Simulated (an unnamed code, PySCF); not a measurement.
In(H)(OH)2(NH3) (H6InNO2), SMILES N.[OH][InH][OH] (of its parts, which are bonded in the computed structure), neutral, multiplicity 1.

Geometry: B3LYP-D3(BJ)/def2-SVP. The structure was generated by enumeration; whether it is a known compound was not checked. The def2 effective core potentials stand for the cores of In; spin–orbit coupling is left out. The values are those of a single conformer.

Vertical ionisation energy (IE) and electron affinity (EA) in eV. Rows of orbital energies are one-electron estimates. Where ΔSCF, EOM or ADC give a negative EA the extra electron is unbound and the value depends on the basis.

```json
[
 {"level": "−ε(HOMO), −ε(LUMO), HF/def2-TZVP (PySCF)", "IE": "11.26", "EA": "-1.79"},
 {"level": "−ε(HOMO), −ε(LUMO), PBE/def2-TZVP (PySCF)", "IE": "5.80", "EA": "1.15"},
 {"level": "ΔSCF, CAM-B3LYP/def2-SVPD (unnamed code), final states of multiplicity 2 and 2", "IE": "9.99", "EA": "-0.73"},
 {"level": "ΔSCF, PBE/def2-SVPD (unnamed code), final states of multiplicity 2 and 2", "IE": "9.14", "EA": "-0.45"}
]
```

What vertical singlet–triplet gap does ΔSCF give with CAM-B3LYP/def2-SVPD (unnamed code) and with PBE/def2-SVPD (unnamed code)? (Estimate from the structure and the level; the computed values follow.)

5.70 and 4.73 eV (triplet above singlet where positive).
